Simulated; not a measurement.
# Energy profile

The step: SiHCl₃ ([Cl][SiH]([Cl])[Cl]) + CH₄ → CH₄Cl₂Si ([CH3][SiH]([Cl])[Cl]) + HCl; bonds formed: Si1–C7, Cl2–H6; bonds broken: Si1–Cl2, H6–C7 (atoms numbered as in the saddle structure below).

Si1  (-0.313, 0.309, -0.897)
Cl2  (2.004, 1.097, -0.615)
Cl3  (0.311, -1.015, -2.303)
Cl4  (-2.321, -0.284, -0.704)
H5  (-0.548, 1.735, -1.116)
H6  (0.911, 0.231, 0.416)
C7  (0.042, -0.388, 1.069)
H8  (-0.741, 0.174, 1.571)
H9  (0.906, -0.451, 1.747)
H10  (-0.251, -1.409, 0.833)
(Å)

Electronic energies by CCSD(T) at an estimated basis limit (MP2 extrapolated from triple and quadruple zeta, plus CCSD(T) − MP2 in triple zeta), on PBE0-D4/def2-TZVP structures; CH₅Cl₃Si, closed shell; no counterpoise correction. Program: an electronic-structure code. Basis: def2-TZVPP and def2-QZVPP. Cores are frozen in the correlated methods. Extrapolation: Hartree–Fock as exp(−7.88 √X), correlation as X^−2.97.

Task: Give the profile in kJ/mol, counted from the separated reactants. (An estimate is asked for; the value comes from the calculation.)

Result: By the calculation:
```csv
point,kJ/mol
"separated: SiHCl₃ (linked as [Cl][SiH]([Cl])[Cl]; Si1, Cl2, Cl3, Cl4, H5; singlet) + CH₄ (H6, C7, H8, H9, H10; singlet)",0.0
start structure,-5.2
saddle,278.6
end structure,81.3
"separated: CH₄Cl₂Si (linked as [CH3][SiH]([Cl])[Cl]; Si1, Cl3, Cl4, H5, C7, H8, H9, H10; singlet) + HCl (Cl2, H6; singlet)",88.3
```

T1 diagnostic: at most 0.010.

For scale, one of the runs: CCSD(T)/def2-TZVPP, 269 basis functions, launched by `dft run in.yaml --threads 8 --pin off --events-out ev --progress --plain --max-ram 19148MiB`. Hardware: 8 CPU threads of an Arm Neoverse V2, shared host. Wall time 100 s; peak host memory 6.3 GiB.
